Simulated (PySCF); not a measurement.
Correlation energy of Db⁹²⁺ (dubnium, charge +92)

[Ne] 3s2 3p1, 2P determinant. All numbers are calculated (PySCF 2.14, scalar relativity by spin-free X2C-1e, in an uncontracted even-tempered set (16 s from 37 bohr⁻², ratio 2.5; 13 p from 48 bohr⁻², ratio 2.5; 4 d from 180 bohr⁻², ratio 2.7; 4 f from 270 bohr⁻², ratio 2.7)). Frozen: 1s2; 11 electrons correlated; the 18 highest virtual orbitals of each spin left out.

```json
{"level": "CCSD", "correlation energy (mhartree)": "-560.14"}
{"level": "(T)", "correlation energy (mhartree)": "-0.12"}
{"level": "CCSD(T)", "correlation energy (mhartree)": "-560.26"}
```

Diagnostics: T1 = 7.5e-05, D1 = 0.0003, largest double amplitude 0.012.

**Question.** Is a single reference adequate?

**Answer.** Yes, within this model without spin-orbit coupling: T1 lies below 0.03 and no double amplitude reaches 0.07.

At this charge the one-electron X2C treatment keeps the bare 1/r₁₂, with no two-electron picture change or Breit term. The effect here is smaller than on the frozen 1s shell; and a scalar Hamiltonian misses the large spin-orbit splitting of the p shells, which matters for ns² → np² pairs.
